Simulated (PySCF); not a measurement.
**`[SiH3]C[Si]1(Cl)P[SiH2]P1`, CH9ClP2Si3**

Cartesian coordinates in Å; atom numbers follow the order of the lines, from 1:
```xyz
16

Si   -2.7891    0.0666   -0.1751
C    -1.2094   -0.9861    0.0048
Si    0.1511   -0.1777    1.0570
Cl   -0.4888    0.0937    2.9624
P     2.1542   -1.2762    1.0648
Si    2.8607    0.6286    0.0580
P     0.8890    1.7475    0.0738
H    -3.7053   -0.6722   -1.0471
H    -2.4392    1.3514   -0.7766
H    -3.3925    0.2493    1.1429
H    -1.4605   -1.9503    0.4440
H    -0.8068   -1.1903   -0.9868
H     1.8989   -1.9559   -0.1115
H     3.2934    0.4219   -1.3235
H     3.9012    1.2552    0.8704
H     1.1354    2.4035    1.2661
```

Level of theory: TDDFT B3LYP/def2-SVPD circular dichroism and optical rotation, one conformer, gas phase in PySCF 2.14.0. Geometry: GFN2-xTB.

States above about 6.5 eV lie in this functional's continuum (it starts at minus the energy of the highest occupied orbital, well below the true ionisation energy for most functionals) and depend on the basis. No stereocentre is labelled: unless the shape is locked (an allene, a helicene, a hindered biaryl), the mirror image is equally populated and a measured rotation or CD is zero. Singlets 14 and 15 lie within 0.01 eV of each other, so their separate moments and overlaps can depend on how they mix.

(1) Draw the ECD and absorption spectra from the lowest 16 states, each a Gaussian of half-width 0.2 eV at 1/e height.

Results:

(1) 
| E (eV) | λ (nm) | Δε (L mol⁻¹ cm⁻¹) | ε (L mol⁻¹ cm⁻¹) |
| --- | --- | --- | --- |
| 4.00 | 310 | -0.02 | 0.436 |
| 4.10 | 302 | -0.24 | 4.2 |
| 4.20 | 295 | -1.43 | 24.7 |
| 4.30 | 288 | -5.31 | 89.6 |
| 4.40 | 282 | -12.24 | 200 |
| 4.50 | 276 | -17.74 | 279 |
| 4.60 | 270 | -16.26 | 245 |
| 4.70 | 264 | -9.22 | 149 |
| 4.80 | 258 | -2.28 | 108 |
| 4.90 | 253 | +2.34 | 164 |
| 5.00 | 248 | +4.80 | 253 |
| 5.10 | 243 | +5.11 | 313 |
| 5.20 | 238 | +4.38 | 373 |
| 5.30 | 234 | +3.99 | 437 |
| 5.40 | 230 | +5.28 | 542 |
| 5.50 | 225 | +13.36 | 1030 |
| 5.60 | 221 | +33.60 | 2110 |
| 5.70 | 218 | +55.90 | 3030 |
| 5.80 | 214 | +56.89 | 2800 |
| 5.90 | 210 | +32.98 | 1970 |
| 6.00 | 207 | +4.74 | 1900 |
| 6.10 | 203 | -12.52 | 2700 |
| 6.20 | 200 | -15.14 | 3350 |
| 6.30 | 197 | -4.82 | 3550 |
| 6.40 | 194 | +13.92 | 3780 |
| 6.50 | 191 | +34.05 | 3900 |

Δε uses R in velocity form, ε uses f in length form. Only the states computed contribute, so the short-wavelength end is incomplete.

Cost: the PySCF run behind this (16 atoms in its input) needed 2.9 min on one thread of Arm Neoverse V1, with a peak memory of 1.1 GiB. The host was shared with other jobs, which can slow a run.
